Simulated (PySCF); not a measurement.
Cost of one run: geometry optimisation, `C=C/C=C(/C)OC(C)C`.

Method: PBE0-D3(BJ)/def2-SVP geometry optimisation, gas phase (PySCF 2.14.0). Work: geometry optimisation from a GFN2-xTB start, density fitting. A driver script takes a list of jobs; this job's settings line and coordinates (Å) are shown.

Input:
```
{"job": {"xc": "PBE0", "basis": "def2-SVP", "d3": "d3bj", "grid": 1, "kind": "geom"}, "charge": 0, "multiplicity": 1}
C     -3.058788    -1.897932     1.555881
C     -1.956865    -1.248643     1.190553
C     -1.945064    -0.137555     0.273823
C     -0.839116     0.540202    -0.080158
C     -0.894757     1.691670    -1.043174
O      0.342742     0.218832     0.520846
C      1.577104     0.486364    -0.127915
C      2.652871     0.396019     0.950158
C      1.828332    -0.529983    -1.243664
H     -4.030038    -1.614153     1.184147
H     -3.030462    -2.729831     2.237991
H     -0.993085    -1.543142     1.581540
H     -2.893512     0.163591    -0.145106
H     -1.928991     1.894017    -1.303758
H     -0.469106     2.587729    -0.590301
H     -0.346088     1.478972    -1.960617
H      1.578268     1.501618    -0.548705
H      2.454633     1.120882     1.735374
H      2.648637    -0.597713     1.390039
H      3.631129     0.593885     0.521190
H      2.772964    -0.316653    -1.736722
H      1.030247    -0.499118    -1.982214
H      1.864192    -1.532073    -0.823255
```

Hardware: x86-64 server, one thread, on a shared host.

Problem. How large is the basis?

Solution. 196 functions.

Problem. Which is nearest to the wall time?
A. 1.7 h
B. 13 s
C. 14 min
D. 1.7 min

Solution. D. The run took 1.7 min. The run took 7 energy-and-gradient evaluations and 50 SCF cycles, 15 s an evaluation on average.

Times come from a shared host and carry two figures at best.

The run converged: final energy -387.74017 Eh after 6 steps; dipole 2.50 D.
